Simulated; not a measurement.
All-electron atom: Pa III in [Rn] 5f2 6d1. Calculated with a radial shooting solver on a logarithmic mesh with Libxc functionals: scalar-relativistic Kohn-Sham, BLYP, spin-polarised, spherical densities, finite nucleus; open shells are filled with parallel spins first (spin-orbit coupling, left out, can overturn this in heavy ions); Fermi nuclear charge, rms radius 5.6995 fm.

Normalised radial functions P(r) = r R(r), r in bohr:

r,6p down,7s down
0.001954,0.0059,0.0366
0.002275,0.0075,0.0395
0.00267,0.0096,0.0424
0.003133,0.0124,0.0451
0.003647,0.0157,0.0472
0.00428,0.0200,0.0489
0.005023,0.0255,0.0498
0.005847,0.0319,0.0494
0.006862,0.0401,0.0475
0.008052,0.0501,0.0437
0.00945,0.0621,0.0376
0.011,0.0752,0.0293
0.01291,0.0908,0.0178
0.01515,0.1077,0.0035
0.01764,0.1241,-0.0123
0.0207,0.1402,-0.0302
0.02429,0.1530,-0.0480
0.02827,0.1591,-0.0626
0.03318,0.1556,-0.0727
0.03894,0.1381,-0.0741
0.04569,0.1033,-0.0640
0.0532,0.0531,-0.0423
0.06243,-0.0155,-0.0076
0.07326,-0.0927,0.0344
0.08528,-0.1612,0.0729
0.1001,-0.2102,0.1004
0.1174,-0.2155,0.1023
0.1367,-0.1668,0.0734
0.1604,-0.0590,0.0132
0.1883,0.0860,-0.0621
0.221,0.2253,-0.1251
0.2572,0.3032,-0.1461
0.3019,0.2846,-0.1093
0.3542,0.1497,-0.0167
0.4124,-0.0572,0.0939
0.4839,-0.2872,0.1862
0.5679,-0.4402,0.2074
0.6611,-0.4471,0.1414
0.7759,-0.2854,-0.0026
0.9105,0.0115,-0.1708
1.068,0.3578,-0.2957
1.244,0.6439,-0.3245
1.46,0.8297,-0.2401
1.713,0.8692,-0.0558
1.994,0.7865,0.1678
2.34,0.6201,0.3947
2.746,0.4295,0.5595
3.197,0.2683,0.6280
3.752,0.1423,0.6006
4.403,0.0641,0.4912
5.167,0.0238,0.3425
6.015,0.0076,0.2083
7.058,0.0018,0.1035
8.283,0.0003,0.0421
9.643,0.0000,0.0145
11.32,0.0000,0.0036

6p down: eigenvalue -34.286 eV, 4 radial nodes at r = 0.0604, 0.172, 0.397, 0.906 bohr, <r> = 1.85 bohr, 90 % of the charge inside 2.67 bohr. 7s down (empty): eigenvalue -14.381 eV, 6 radial nodes at r = 0.0157, 0.0643, 0.165, 0.363, 0.774, 1.78 bohr, <r> = 3.63 bohr, 90 % of the charge inside 5.13 bohr.

Time and hardware: the calculation behind this needed 0.35 s of wall time on one thread (processor not recorded).
